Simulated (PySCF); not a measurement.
# `C=C1[C@@H](Cl)CO[C@@H]1F`, C5H6ClFO

Molfile (atoms numbered from 1):
```
C5H6ClFO
     RDKit          3D

 14 14  0  0  0  0  0  0  0  0999 V2000
    1.9746   -0.1283    0.4098 C   0  0  0  0  0  0  0  0  0  0  0  0
    0.6956   -0.0925    0.0871 C   0  0  0  0  0  0  0  0  0  0  0  0
   -0.2773    1.0282    0.3028 C   0  0  1  0  0  0  0  0  0  0  0  0
    0.1179    2.3888   -0.8046 Cl  0  0  0  0  0  0  0  0  0  0  0  0
   -1.6157    0.3866   -0.0693 C   0  0  0  0  0  0  0  0  0  0  0  0
   -1.2966   -0.6787   -0.9543 O   0  0  0  0  0  0  0  0  0  0  0  0
   -0.0902   -1.2041   -0.5742 C   0  0  2  0  0  0  0  0  0  0  0  0
   -0.2835   -2.2199    0.3647 F   0  0  0  0  0  0  0  0  0  0  0  0
    2.4533    0.7048    0.8947 H   0  0  0  0  0  0  0  0  0  0  0  0
    2.5810   -0.9914    0.1989 H   0  0  0  0  0  0  0  0  0  0  0  0
   -0.2581    1.4428    1.3096 H   0  0  0  0  0  0  0  0  0  0  0  0
   -2.1015   -0.0069    0.8332 H   0  0  0  0  0  0  0  0  0  0  0  0
   -2.2968    1.0566   -0.5924 H   0  0  0  0  0  0  0  0  0  0  0  0
    0.3966   -1.6867   -1.4283 H   0  0  0  0  0  0  0  0  0  0  0  0
  1  2  2  0
  2  3  1  0
  3  4  1  0
  3  5  1  0
  5  6  1  0
  6  7  1  0
  7  8  1  0
  7  2  1  0
  1  9  1  0
  1 10  1  0
  3 11  1  1
  5 12  1  0
  5 13  1  0
  7 14  1  6
M  END
```

Theory: TDDFT CAM-B3LYP/def2-SVPD circular dichroism and optical rotation, one conformer, gas phase in PySCF. Geometry: GFN2-xTB.

(1) Draw the ECD and absorption spectra from the lowest 8 states, each a Gaussian of half-width 0.25 eV at 1/e height.

Answers

(1) 
```csv
E (eV),λ (nm),Δε (L mol⁻¹ cm⁻¹),ε (L mol⁻¹ cm⁻¹)
5.68,218,+0.42,50.7
5.83,213,+3.21,390
5.98,207,+12.04,1460
6.13,202,+22.31,2740
6.28,197,+21.83,3150
6.43,193,+16.14,5180
6.58,188,+16.65,11200
6.73,184,+16.54,14300
6.88,180,+9.47,9140
7.03,176,+2.79,3230
7.18,173,+4.21,1540
7.33,169,+14.88,2090
7.48,166,+22.21,2640
7.63,162,+13.12,2520
7.78,159,-1.25,2460
7.93,156,-7.23,2440
8.08,153,-5.32,2040
```
Δε uses R in velocity form, ε uses f in length form. Only the states computed contribute, so the short-wavelength end is incomplete.

Time and hardware: a run of the PySCF calculation behind this (14 atoms in its input) needed 91 s of wall time on one thread of Arm Neoverse V1, with a peak memory of 1 GiB. The host was shared with other jobs, which can slow a run.
